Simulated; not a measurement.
Reactions of C2H7ClN2Si, SMILES `C=C[Si](N)(N)Cl`.

Program: an electronic-structure code. Geometries: PBE0-D4/def2-TZVP. ΔE: electronic, gas phase. CBS: MP2 limit from def2 TZ/QZ plus the TZ coupled-cluster correction, frozen cores. This one scheme is used for every species, atoms too. DFT in def2-TZVPP. Open shells (•) are unrestricted, without spin–orbit coupling. Spin–orbit coupling would lower the free atoms: a little for C, Cl, Si. Each species was taken in one conformer, which may not be the lowest.

```
                                                                             reaction  CCSD(T)/CBS(def2) (kJ/mol)
                                   `C=C[Si](N)(N)Cl` → 2 C• + Cl• + 7 H• + 2 N• + Si•                        4984
                                    `C=C[Si](N)(N)Cl` + H₂ → `N[SiH](N)Cl` + ethylene                           ?
               `C=C[Si](N)(N)Cl` + `F[Si](F)(F)S` → `C=CS[Si](F)(F)F` + `N[SiH](N)Cl`                          52
                        `C=C[Si](N)(N)Cl` + `CB(C)CO` → `C=C[Si](N)(N)O` + `CB(C)CCl`                         -34
                  `C=C[Si](N)(N)Cl` + `N[SiH](O)F` → `C=C[Si](N)(N)F` + `N[SiH](O)Cl`                           3
`C=C[Si](N)(N)Cl` + `F[Si]([SiH3])(Cl)Cl` → `N[Si](N)([SiH3])Cl` + `C=C[Si](F)(Cl)Cl`                           1
                                `C=C[Si](N)(N)Cl` + HCl → `N[Si](N)(Cl)Cl` + ethylene                           ?
                      `C=C[Si](N)(N)Cl` + `CCC(C)Cl` → `N[Si](N)(Cl)Cl` + `C=CC(C)CC`                        -118
                        `C=C[Si](N)(N)Cl` + `FCC1CO1` → `N[Si](N)(F)Cl` + `C=CCC1CO1`                        -209
                             `C=C[Si](N)(N)Cl` + ethane → `CC[Si](N)(N)Cl` + ethylene                           ?
```

(1) Fill in the missing values. (Estimate.)

Largest T1 diagnostic: 0.012, for `C=CS[Si](F)(F)F`.

Results:

(1) Computed: `C=C[Si](N)(N)Cl` + H₂ → `N[SiH](N)Cl` + ethylene: -9.9 kJ/mol; `C=C[Si](N)(N)Cl` + HCl → `N[Si](N)(Cl)Cl` + ethylene: -97.9 kJ/mol; `C=C[Si](N)(N)Cl` + ethane → `CC[Si](N)(N)Cl` + ethylene: +8.7 kJ/mol.

Wall-clock times of runs on species here (2 to 18 atoms): PBE0-D4/def2-TZVPP single point (24 runs), 0.05 to 14 s each on 2 to 4 threads, plus one NVIDIA H100 GPU for 6 of the runs; PBE0-D4/def2-TZVP relaxation (24 runs), 0.15 s to 2.2 min each on 2 to 4 threads, plus one NVIDIA H100 GPU for 6 of the runs; CCSD(T)/def2-TZVPP single point (24 runs), 0.1 s to 7.4 min each on 2 to 4 threads, plus one NVIDIA H100 GPU for 7 of the runs; PBE0-D4/def2-TZVP vibrational analysis (15 runs), 0.15 s to 4.5 min each on 2 to 4 threads. They ran on various AMD EPYC, Arm Neoverse and Intel Xeon processors (where recorded). Some hosts and some GPUs were shared, and the program was a development build.
